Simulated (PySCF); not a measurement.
NICS in isomers of C8H10.

Probes without a nucleus sit at each ring's centroid and 1 Å off its mean plane on both sides; NICS is minus the shielding there, NICSzz its component along the normal. Level: GIAO PBE0/pcSseg-1 (PySCF, non-relativistic, gas phase) on the GFN2-xTB geometries, one conformer each. Atom numbers follow the mapped SMILES.

Question: Order these rings by mean NICS(1)zz, lowest (most negative) first (ppm).
A. ring C5–C6–C7–C8 in `[CH2:1]=[CH:2][C:3]#[C:4][CH:5]1[CH2:6][CH2:7][CH2:8]1`
B. ring C4–C5–C6–C7–C8 in `[CH3:1][CH2:2][CH:3]=[C:4]1[CH:5]=[CH:6][CH:7]=[CH:8]1`
C. ring C1–C2–C3 in `[CH:1]1=[CH:2][C:3]1=[CH:4][CH:5]1[CH2:6][CH2:7][CH2:8]1`
D. ring C2–C3–C4–C5–C6–C8 in `[CH3:1][c:2]1[cH:3][cH:4][cH:5][c:6]([CH3:7])[cH:8]1`
E. ring C4–C5–C6–C7–C8 in `[CH3:1][C@H:2]1[CH2:3][C:4]12[CH:5]=[CH:6][CH:7]=[CH:8]2`

Answer: D (-27.6), E (-12.5), C (-10.6), B (-6.1), A (4.5).

```tsv
SMILES	ring	NICS(0)	NICS(1)	NICS(1)zz	HOMA	rms pucker (Å)	ring atoms with four or more neighbours
Cc1cccc(C)c1	6-membered carbocycle; formal bonds all aromatic	-8.5	-11.1	-27.6	1.00	0.00	0
C[C@H]1CC12C=CC=C2	5-membered carbocycle; formal bonds 2 double, 3 single	-3.4	-5.7	-12.5	–	0.00	1
C1=CC1=CC1CCC1	3-membered carbocycle; formal bonds 1 double, 2 single	-22.6	-7.5	-10.6	-0.08	0.00	0
CCC=C1C=CC=C1	5-membered carbocycle; formal bonds 2 double, 3 single	-0.3	-4.3	-6.1	0.05	0.00	0
C=CC#CC1CCC1	4-membered carbocycle; formal bonds all single	0.5	-0.1	4.5	–	0.08	4
```

NICS(0) gives another order. The isotropic NICS(1) gives another order. HOMA uses Krygowski's 1993 parameters; it is left out where a ring has a four-coordinate atom, a triple bond, no multiple bond or a kind of bond without parameters. NICS(1) and NICS(1)zz are means over the two faces.

Run times: 5 timed runs behind this (PBE0/pcSseg-1 NMR shielding; inputs of 18 atoms) took 31 s to 2.8 min of wall time each (median 44 s), on one thread of various Arm Neoverse and Intel Xeon processors (where recorded). Some hosts were shared, so the times are rough.
